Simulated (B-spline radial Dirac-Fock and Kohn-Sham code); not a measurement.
**Scattering functions of Ba²⁵⁺**

System: Ba²⁵⁺, [Ar] 3d10 4s2 4p1.

Calculated with a radial atomic solver, using Dirac-Fock orbitals of the configuration average with a finite nucleus. f₀ is the Fourier transform of the spherical electron density, S the Waller-Hartree incoherent function, and s = sin θ/λ. The electron scattering factor follows from the Mott-Bethe formula f_e = 0.023934 Å⁻¹·(Z − f₀)/s².

```
s (Å⁻¹)      f₀       S  f_e (Å)
      0  31.000   0.000        –
   0.09  30.829   0.193   74.376
   0.11  30.745   0.287   49.954
   0.13  30.645   0.398   35.907
   0.16  30.466   0.595   23.872
    0.2  30.175   0.910   15.453
   0.25  29.730   1.375   10.060
   0.31  29.093   2.014    6.701
   0.38  28.225   2.835    4.604
   0.47  26.961   3.944    3.146
   0.59  25.113   5.416    2.124
   0.73  22.878   7.046    1.488
    0.9  20.246   8.897    1.056
   1.11  17.292  11.040    0.752
   1.38  14.057  13.542    0.527
   1.71  10.913  16.153    0.369
   2.12   8.171  18.811    0.255
   2.63   6.236  21.386    0.172
   3.26   5.072  23.687    0.115
   4.04   4.144  25.659    0.076
      5   3.131  27.267    0.051
    6.2   2.180  28.466    0.034
   7.68   1.545  29.267    0.022
```

f₀ starts at the number of electrons, 31, and has fallen to half at s ≈ 1.26 Å⁻¹. The sum of ⟨r²⟩ over the electrons is 2.881 bohr². For an ion f_e diverges as s goes to zero, because of the net charge.
